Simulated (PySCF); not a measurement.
C4H3Cl2F, SMILES FC(/C=C\Cl)=C/Cl. Heavy atoms are numbered as in [F:1][C:2](/[CH:3]=[CH:4]\[Cl:5])=[CH:6]/[Cl:7]. Hydrogens are named by the atom that carries them.

Geometry: PBE0-D3(BJ)/def2-SVP. The structure was generated by enumeration; whether it is a known compound was not checked. Other conformers were not sampled.

All values below come from PBE/def2-TZVP (PySCF).

ESP charges are fitted to the potential on shells at 1.4 to 2.0 van der Waals radii. Atomic charges (e), one atom of each kind:

```tsv
atom	IAO	Mulliken	meta-Löwdin	Löwdin	ESP fit
F1	-0.24	-0.15	-0.23	0.24	-0.16
C2	0.27	0.21	0.26	-0.36	0.44
C3 (CH)	-0.20	-0.21	-0.17	-0.20	-0.11
C4 (CH)	-0.17	-0.07	-0.12	-0.47	-0.28
Cl5	0.03	-0.04	0.00	0.41	0.01
C6 (CH)	-0.24	-0.11	-0.19	-0.46	-0.51
Cl7	0.02	-0.06	0.00	0.40	0.01
H on C3	0.18	0.13	0.15	0.17	0.13
H on C4	0.18	0.15	0.14	0.14	0.21
H on C6	0.18	0.15	0.15	0.14	0.27
```

**Question.** Give the Mayer and Wiberg (Löwdin basis) orders of the bonds. (Estimate from the structure and the level; the computed values follow.)

**Answer.** 
```tsv
bond	Mayer	Wiberg
F1–C2	1.11	1.74
C2–C3	1.13	1.30
C3–C4	1.79	1.99
C4–Cl5	1.20	1.80
C2–C6	1.72	1.88
C6–Cl7	1.14	1.76
```
